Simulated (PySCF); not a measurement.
**At (astatine, neutral) across methods**

[Xe] 4f14 5d10 6s2 6p4 6d1, one real determinant (an excited configuration). Computed with PySCF 2.14 in aug-cc-pwCVDZ-PP with ECP60MDF, with a scalar-relativistic core potential.

```json
{"method": "r2SCAN", "E (hartree)": "-262.2597", "mean ε 6p α (eV)": "-9.149", "mean ε 6p β (eV)": "-7.658", "mean ε 6d α (eV)": "1.215", "Σ⟨r²⟩ (bohr²)": "75.31", "⟨S²⟩": "3.753"}
{"method": "PBE", "E (hartree)": "-262.1680", "mean ε 6p α (eV)": "-8.680", "mean ε 6p β (eV)": "-7.383", "mean ε 6d α (eV)": "1.221", "Σ⟨r²⟩ (bohr²)": "75.51", "⟨S²⟩": "3.751"}
{"method": "PBE0", "E (hartree)": "-262.1532", "mean ε 6p α (eV)": "-9.964", "mean ε 6p β (eV)": "-8.470", "mean ε 6d α (eV)": "0.622", "Σ⟨r²⟩ (bohr²)": "75.30", "⟨S²⟩": "3.752"}
{"method": "HSE06", "E (hartree)": "-262.1487", "mean ε 6p α (eV)": "-9.519", "mean ε 6p β (eV)": "-8.079", "mean ε 6d α (eV)": "1.002", "Σ⟨r²⟩ (bohr²)": "75.42", "⟨S²⟩": "3.752"}
{"method": "UHF", "E (hartree)": "-261.04365", "mean ε 6p α (eV)": "-13.002", "mean ε 6p β (eV)": "-10.724", "mean ε 6d α (eV)": "-0.737", "Σ⟨r²⟩ (bohr²)": "75.79", "⟨S²⟩": "3.758"}
{"method": "LDA", "E (hartree)": "-261.8218", "mean ε 6p α (eV)": "-8.804", "mean ε 6p β (eV)": "-7.572", "mean ε 6d α (eV)": "1.337", "Σ⟨r²⟩ (bohr²)": "75.49", "⟨S²⟩": "3.751"}
{"method": "PBEsol", "E (hartree)": "-261.9241", "mean ε 6p α (eV)": "-8.718", "mean ε 6p β (eV)": "-7.400", "mean ε 6d α (eV)": "1.261", "Σ⟨r²⟩ (bohr²)": "75.45", "⟨S²⟩": "3.751"}
{"method": "BP86", "E (hartree)": "-262.3105", "mean ε 6p α (eV)": "-8.779", "mean ε 6p β (eV)": "-7.567", "mean ε 6d α (eV)": "1.150", "Σ⟨r²⟩ (bohr²)": "75.49", "⟨S²⟩": "3.751"}
```

Q: Estimate the same row for MN15.

A: E (hartree) = -261.6014; mean ε 6p α (eV) = -10.519; mean ε 6p β (eV) = -9.034; mean ε 6d α (eV) = 0.680; Σ⟨r²⟩ (bohr²) = 75.01; ⟨S²⟩ = 3.752.

⟨L²⟩ = 8.02 against 12 for a pure F term, so this real determinant mixes terms. Energies and moments cover only the electrons outside the core potential. Spin-orbit coupling is strong in this species (close to jj coupling), so the high-spin LS determinant is a model state, not a physical level. The outer electron is Rydberg-like, and this basis confines it to a smaller radius and binds it less than a complete one would.

The highest occupied level is positive at MN15, r2SCAN, PBE, PBE0, HSE06, LDA, PBEsol, BP86: only the finite basis holds that electron, which in a density functional comes from self-interaction.
